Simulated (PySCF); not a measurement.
Highest occupied level (eV) of eight molecules of H, C, N, O, S and their like: PBE beside ωB97X, computed with PySCF for isolated molecules in the bases named; differences from unrounded values. The eight are the first of their class met in an unordered collection, after screening for sound electronic states; none was chosen by its value. Each molecule has one DFT geometry for both levels.

| molecule | basis | ωB97X | PBE | difference |
|---|---|---|---|---|
| CH4N2S, SMILES NC(N)=S | def2-TZVPD | -8.46 | -4.94 | 3.52 |
| diphosphane (H4P2), SMILES PP | def2-TZVPD | -9.14 | -5.87 | 3.27 |
| but-3-ene-1-selenol (C4H8Se), SMILES C=CCC[SeH] | def2-TZVP | -8.87 | -5.38 | 3.49 |
| C4H9NO, SMILES CO/C=C/CN | def2-TZVP | -8.70 | -5.08 | 3.62 |
| cyclopropanecarbaldehyde (C4H6O), SMILES O=CC1CC1 | def2-TZVP | -9.90 | -5.83 | 4.07 |
| C4H6OSe, SMILES O=C1[C@H](CC1)[SeH] | def2-TZVP | -9.02 | -5.48 | 3.54 |
| Se(OMe)(SeH) (CH4OSe2), SMILES CO[Se][SeH] | def2-TZVP | -9.13 | -5.59 | 3.54 |
| C5H6O, SMILES C#CC(=C)OC | def2-TZVP | -8.69 | -5.35 | 3.35 |

PBE lies below ωB97X in 0 and above it in 8 of the eight; the mean signed difference is 3.55 and the largest 4.07 eV.
